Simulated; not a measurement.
Nudged elastic band run: BrH$_{5}$O$_{3}$Si

Input:

```yaml
crystal:
  periodic: [false, false, false]
  atoms:
    - { symbol: Si, position_ang: [-0.244382, 0.382996, -0.301366] }
    - { symbol: H, position_ang: [0.932312, 0.94509, 0.477452] }
    - { symbol: O, position_ang: [-0.049051, -1.235203, -0.510866] }
    - { symbol: O, position_ang: [-1.513001, 0.864209, 0.618679] }
    - { symbol: O, position_ang: [-0.378159, 1.027601, -1.808024] }
    - { symbol: H, position_ang: [1.495156, -0.116472, 1.429732] }
    - { symbol: Br, position_ang: [1.800759, -1.37363, 2.133641] }
    - { symbol: H, position_ang: [0.362667, -1.717914, 0.243058] }
    - { symbol: H, position_ang: [-2.401142, 0.754358, 0.232309] }
    - { symbol: H, position_ang: [-0.00506, 0.469065, -2.514716] }
basis:
  gaussian: { orbitals: def2-SVP }
hamiltonian:
  xc: lda
neb:
  order_check: false
  images: 5
  f_tol: 0.05
  max_iterations: 60
  final_atoms:
    - { symbol: Si, position_ang: [-0.53141288, -0.4118538, 0.11301861] }
    - { symbol: H, position_ang: [1.97372995, 1.59901107, 0.25464725] }
    - { symbol: O, position_ang: [-0.64458111, -1.69830024, -0.90454587] }
    - { symbol: O, position_ang: [-1.94354453, 0.11926191, 0.74761678] }
    - { symbol: O, position_ang: [0.11061159, 0.82068787, -0.76778447] }
    - { symbol: H, position_ang: [2.69147964, 1.83104733, 0.473971] }
    - { symbol: Br, position_ang: [0.70050083, -1.00813423, 1.84042155] }
    - { symbol: H, position_ang: [-0.68045297, -2.57847098, -0.4878746] }
    - { symbol: H, position_ang: [-2.41288558, 0.77365258, 0.19697372] }
    - { symbol: H, position_ang: [0.73665405, 0.55319849, -1.46654497] }
  initial_path:
    images:
      - { positions_ang: [[-0.244382, 0.382996, -0.301366], [0.932312, 0.94509, 0.477452], [-0.049051, -1.235203, -0.510866], [-1.513001, 0.864209, 0.618679], [-0.378159, 1.027601, -1.808024], [1.495156, -0.116472, 1.429732], [1.800759, -1.37363, 2.133641], [0.362667, -1.717914, 0.243058], [-2.401142, 0.754358, 0.232309], [-0.00506, 0.469065, -2.514716]] }
      - { positions_ang: [[-0.23679111, 0.25526451, -0.25269802], [1.06689448, 0.94485552, 0.41551309], [0.01105531, -1.3073356, -0.58933617], [-1.4930967, 0.71382824, 0.67434119], [-0.39732524, 0.98926286, -1.70044394], [1.54537685, 0.10916399, 1.33130867], [1.46467826, -1.21794633, 2.1499889], [0.34799874, -1.87287139, 0.11015219], [-2.29936441, 0.84955967, 0.30697147], [-0.00932716, 0.53631853, -2.44589837]] }
      - { positions_ang: [[-0.22920022, 0.12753303, -0.20403005], [1.20147696, 0.94462105, 0.35357417], [0.07116162, -1.3794682, -0.66780633], [-1.4731924, 0.56344747, 0.73000338], [-0.41649149, 0.95092472, -1.59286389], [1.59559769, 0.33479997, 1.23288534], [1.12859752, -1.06226265, 2.16633679], [0.33333047, -2.02782879, -0.02275361], [-2.19758683, 0.94476135, 0.38163393], [-0.01359433, 0.60357205, -2.37708074]] }
      - { positions_ang: [[-0.22160934, -0.00019846, -0.15536207], [1.33605945, 0.94438657, 0.29163526], [0.13126793, -1.4516008, -0.7462765], [-1.4532881, 0.41306671, 0.78566557], [-0.43565773, 0.91258658, -1.48528383], [1.64581854, 0.56043596, 1.13446201], [0.79251679, -0.90657898, 2.18268469], [0.31866221, -2.18278618, -0.15565942], [-2.09580924, 1.03996302, 0.4562964], [-0.01786149, 0.67082558, -2.3082631]] }
      - { positions_ang: [[-0.32487718, -0.13741691, -0.06590184], [1.54861628, 1.16259474, 0.27930592], [-0.12734842, -1.53383395, -0.79903295], [-1.61670691, 0.31513178, 0.77298264], [-0.25356796, 0.88195368, -1.24611738], [1.99437224, 0.98397308, 0.91429834], [0.7618448, -0.94043073, 2.06859698], [-0.01437618, -2.31468112, -0.26639781], [-2.20150135, 0.95119288, 0.36985551], [0.23364369, 0.63161655, -2.02769039]] }
      - { positions_ang: [[-0.42814503, -0.27463535, 0.02355838], [1.76117312, 1.3808029, 0.26697659], [-0.38596476, -1.61606709, -0.85178941], [-1.78012572, 0.21719684, 0.76029971], [-0.07147818, 0.85132078, -1.00695092], [2.34292594, 1.4075102, 0.69413467], [0.73117282, -0.97428248, 1.95450926], [-0.34741458, -2.44657605, -0.3771362], [-2.30719347, 0.86242273, 0.28341461], [0.48514887, 0.59240752, -1.74711768]] }
      - { positions_ang: [[-0.53141288, -0.4118538, 0.11301861], [1.97372995, 1.59901107, 0.25464725], [-0.64458111, -1.69830024, -0.90454587], [-1.94354453, 0.11926191, 0.74761678], [0.11061159, 0.82068787, -0.76778447], [2.69147964, 1.83104733, 0.473971], [0.70050083, -1.00813423, 1.84042155], [-0.68045297, -2.57847098, -0.4878746], [-2.41288558, 0.77365258, 0.19697372], [0.73665405, 0.55319849, -1.46654497]] }
```

Command:

```bash
$ dft run input.yaml --threads 2 --pin off --max-ram 3072MiB --backend cpu --events-out ev --progress --plain --runs-dir out
```

Output, in part (warnings, iteration lines, the closing report on the highest movable image, with atoms numbered from 0):

```
NEB end point (image 0): max|allowed force component| = 1.845e-2 eV/Å (the criterion of neb.relax_end_points is 1.000e-2)
NEB end point (image 6): max|allowed force component| = 1.606e-2 eV/Å (the criterion of neb.relax_end_points is 1.000e-2)
NEB iter   1: max|band force component| = 4.657e0 eV/Å  barrier→ = 1.3924 eV  barrier← = 1.9789 eV  Δτ_max = 0.2000 Å  (189 SCF iters)
NEB iter   2: max|band force component| = 1.920e0 eV/Å  barrier→ = 1.0152 eV  barrier← = 1.6017 eV  Δτ_max = 0.2000 Å  (154 SCF iters)
NEB iter   3: max|band force component| = 7.113e-1 eV/Å  barrier→ = 0.7217 eV  barrier← = 1.3082 eV  Δτ_max = 0.0885 Å  (148 SCF iters)
NEB iter   4: max|band force component| = 5.856e-1 eV/Å  barrier→ = 0.6914 eV  barrier← = 1.2780 eV  Δτ_max = 0.0899 Å  (141 SCF iters)
NEB iter   5: max|band force component| = 7.688e-1 eV/Å  barrier→ = 0.6883 eV  barrier← = 1.2749 eV  Δτ_max = 0.0446 Å  (143 SCF iters)
NEB iter   6: max|band force component| = 4.980e-1 eV/Å  barrier→ = 0.6653 eV  barrier← = 1.2518 eV  CI = image 2  Δτ_max = 0.0447 Å  (143 SCF iters)
NEB iter   7: max|band force component| = 4.305e-1 eV/Å  barrier→ = 0.7389 eV  barrier← = 1.3254 eV  CI = image 2  Δτ_max = 0.0447 Å  (140 SCF iters)
NEB iter   8: max|band force component| = 3.560e-1 eV/Å  barrier→ = 0.7823 eV  barrier← = 1.3688 eV  CI = image 2  Δτ_max = 0.0890 Å  (142 SCF iters)
NEB iter   9: max|band force component| = 2.874e-1 eV/Å  barrier→ = 0.8266 eV  barrier← = 1.4131 eV  CI = image 2  Δτ_max = 0.0897 Å  (142 SCF iters)
NEB iter  10: max|band force component| = 4.196e-1 eV/Å  barrier→ = 0.8265 eV  barrier← = 1.4131 eV  CI = image 2  Δτ_max = 0.0444 Å  (140 SCF iters)
NEB iter  11: max|band force component| = 1.841e-1 eV/Å  barrier→ = 0.8214 eV  barrier← = 1.4079 eV  CI = image 2  Δτ_max = 0.0528 Å  (145 SCF iters)
NEB iter  12: max|band force component| = 2.287e-1 eV/Å  barrier→ = 0.8171 eV  barrier← = 1.4037 eV  CI = image 2  Δτ_max = 0.0265 Å  (144 SCF iters)
NEB iter  13: max|band force component| = 7.707e-2 eV/Å  barrier→ = 0.8164 eV  barrier← = 1.4029 eV  CI = image 2  Δτ_max = 0.0097 Å  (145 SCF iters)
NEB iter  14: max|band force component| = 6.210e-2 eV/Å  barrier→ = 0.8160 eV  barrier← = 1.4025 eV  CI = image 2  Δτ_max = 0.0123 Å  (145 SCF iters)
NEB iter  15: max|band force component| = 3.762e-2 eV/Å  barrier→ = 0.8155 eV  barrier← = 1.4020 eV  CI = image 2  Δτ_max = 0.0000 Å  (273 SCF iters)
Total energy: -83960.51522525 eV, -3085.4920240467 hartree
Atom 0 at    -0.174018     0.015705    -0.076470 Å, force     0.021043    -0.015839     0.013929 eV/Å
Atom 1 at     1.234724     0.967140     0.197708 Å, force    -0.003731     0.000574    -0.002601 eV/Å
Atom 2 at     0.156525    -1.449130    -0.728873 Å, force    -0.007586     0.006890    -0.003835 eV/Å
Atom 3 at    -1.418985     0.485943     0.872822 Å, force    -0.004402    -0.011513     0.035064 eV/Å
Atom 4 at    -0.396371     0.967467    -1.415399 Å, force    -0.014442     0.036300    -0.010203 eV/Å
Atom 5 at     1.297767     0.397433     0.932340 Å, force     0.003341     0.008454    -0.006206 eV/Å
Atom 6 at     0.879256    -1.006562     2.120321 Å, force    -0.005283    -0.005698     0.000283 eV/Å
Atom 7 at     0.445023    -2.068661    -0.019016 Å, force     0.005291    -0.006929    -0.001607 eV/Å
Atom 8 at    -2.013482     1.070275     0.357345 Å, force    -0.002752     0.009910    -0.025823 eV/Å
Atom 9 at    -0.010340     0.620489    -2.240880 Å, force     0.008520    -0.022150     0.000998 eV/Å
Dipole moment:    -0.008700     0.256342    -0.601152 e Å
```

The forces met the threshold. A vibrational analysis at the climbing image gives one clearly imaginary mode, 471i cm⁻¹: a first-order saddle point. The orbitals stay closed-shell, which can raise the energy where a bond breaks towards radicals; this wasn't checked here.

Final band (atoms are numbered from 1 in the order of the input):

| image | path coordinate (Å) | energy (eV) | Si1–H2 (Å) | H6–Br7 (Å) | Si1–Br7 (Å) |
| --- | --- | --- | --- | --- | --- |
| 0 | 0.00 | 0.00 | 1.52 | 1.47 | 3.63 |
| 1 | 1.00 | 0.10 | 1.53 | 1.49 | 3.30 |
| 2 | 1.99 | 0.82 | 1.72 | 1.89 | 2.64 |
| 3 | 2.86 | 0.30 | 2.22 | 2.32 | 2.33 |
| 4 | 3.73 | -0.24 | 2.72 | 2.56 | 2.24 |
| 5 | 4.59 | -0.53 | 2.99 | 3.07 | 2.21 |
| 6 | 5.46 | -0.59 | 3.22 | 3.73 | 2.20 |

The run took 68 s on 2 threads of Intel(R) Xeon(R) Platinum 8488C (Sapphire Rapids), with other jobs on the host, peak memory 0.18 GiB.
